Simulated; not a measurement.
Ho3+, configuration [Xe] 4f10. Method: Dirac Kohn-Sham, PBE, spin-unpolarised, spherical densities, point nucleus; open shells fill j = l - 1/2 first; computed with a radial shooting solver on a logarithmic mesh with Libxc functionals.

Unscreened Slater integrals over Kohn-Sham orbitals (cm^-1). Large and small components are both included.

\begin{tabular}{lr}
integral & value \\ \hline
F0(4f7/2,4f7/2) & 258570 \\
F2(4f7/2,4f7/2) & 121210 \\
F4(4f7/2,4f7/2) & 75716 \\
F6(4f7/2,4f7/2) & 54377 \\
F0(4f7/2,4f5/2) & 260480 \\
F2(4f7/2,4f5/2) & 122190 \\
F4(4f7/2,4f5/2) & 76347 \\
G2(4f7/2,4f5/2) & 121880 \\
G4(4f7/2,4f5/2) & 76160 \\
G6(4f7/2,4f5/2) & 54704 \\
F0(4f7/2,5p3/2) & 160140 \\
F2(4f7/2,5p3/2) & 54112 \\
G2(4f7/2,5p3/2) & 27872 \\
G4(4f7/2,5p3/2) & 21528 \\
F0(4f7/2,5p1/2) & 168760 \\
G4(4f7/2,5p1/2) & 24966 \\
F0(4f5/2,4f5/2) & 262430 \\
F2(4f5/2,4f5/2) & 123210 \\
F4(4f5/2,4f5/2) & 77003 \\
F0(4f5/2,5p3/2) & 160600 \\
F2(4f5/2,5p3/2) & 53657 \\
G2(4f5/2,5p3/2) & 27156 \\
G4(4f5/2,5p3/2) & 21059 \\
F0(4f5/2,5p1/2) & 169280 \\
G2(4f5/2,5p1/2) & 31996 \\
F0(5p3/2,5p3/2) & 133120 \\
F2(5p3/2,5p3/2) & 71886 \\
F0(5p3/2,5p1/2) & 137240 \\
G2(5p3/2,5p1/2) & 73186 \\
F0(5p1/2,5p1/2) & 141920 \\
\end{tabular}

Time and hardware: the run behind this took 0.23 s of wall time on one thread (processor not recorded).
